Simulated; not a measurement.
Results of a calculation; reference values are marked as such.
Neutral oganesson inside a hard spherical wall (all orbitals vanish at R), configuration held at [Rn] 5f14 6d10 7s2 7p6 and not refilled when levels cross. Level of theory: scalar-relativistic Kohn-Sham, LDA (Slater exchange, Perdew-Wang correlation), spin-unpolarised, spherical densities, finite nucleus; Fermi nuclear charge, rms radius 6.14 fm (estimated from 0.836 A^(1/3) + 0.57 fm) (a radial shooting solver on a logarithmic mesh with Libxc functionals). Eigenvalues in eV, with the zero of energy where the potential of the charges vanishes at infinity; a dash marks a level that is unbound or too diffuse for the functional's potential to be trusted. A positive occupied level is held by the wall or, in an anion where self-interaction has pushed it up, behind a barrier. The pressure on the wall is -dE/dV.

R (bohr) = free: E (hartree) -54131.1808; kinetic (hartree) 75493.874; e(6p) -112.25; e(6d) -36.277; e(7s) -28.026; e(7p) -7.312; e(7d, empty) -; e(6f, empty) -; pressure (GPa) 0
R (bohr) = 15: E (hartree) -54131.1808; kinetic (hartree) 75493.874; e(6p) -112.25; e(6d) -36.277; e(7s) -28.026; e(7p) -7.312; e(7d, empty) 1.010; e(6f, empty) 2.517; pressure (GPa) < 0.0001
R (bohr) = 10: E (hartree) -54131.1807; kinetic (hartree) 75493.876; e(6p) -112.24; e(6d) -36.267; e(7s) -28.017; e(7p) -7.304; e(7d, empty) 1.657; e(6f, empty) 4.602; pressure (GPa) 0.00424
R (bohr) = 8: E (hartree) -54131.1785; kinetic (hartree) 75493.898; e(6p) -112.13; e(6d) -36.161; e(7s) -27.918; e(7p) -7.216; e(7d, empty) 2.521; e(6f, empty) 6.243; pressure (GPa) 0.121
R (bohr) = 7: E (hartree) -54131.1711; kinetic (hartree) 75493.961; e(6p) -111.87; e(6d) -35.910; e(7s) -27.687; e(7p) -7.005; e(7d, empty) 3.476; e(6f, empty) 7.467; pressure (GPa) 0.661
R (bohr) = 5: E (hartree) -54131.0090; kinetic (hartree) 75494.969; e(6p) -109.16; e(6d) -33.307; e(7s) -25.361; e(7p) -4.578; e(7d, empty) 9.550; e(6f, empty) 12.507; pressure (GPa) 23.4
R (bohr) = 3.5: E (hartree) -54129.4658; kinetic (hartree) 75502.577; e(6p) -98.897; e(6d) -23.812; e(7s) -16.677; e(7p) 7.494; e(7d, empty) 32.140; e(6f, empty) 26.122; pressure (GPa) 545
R (bohr) = 3: E (hartree) -54127.0650; kinetic (hartree) 75513.621; e(6p) -89.640; e(6d) -15.373; e(7s) -7.834; e(7p) 21.222; e(7d, empty) 54.831; e(6f, empty) 38.082; pressure (GPa) 1970
R (bohr) = 2.5: E (hartree) -54120.1734; kinetic (hartree) 75543.512; e(6p) -71.877; e(6d) 1.605; e(7s) 12.893; e(7p) 53.479; e(7d, empty) 102.87; e(6f, empty) 62.111; pressure (GPa) 8640

Timing: 9 timed runs behind this took 0.17 to 0.18 s of wall time each (median 0.17 s), on one thread (processor not recorded).
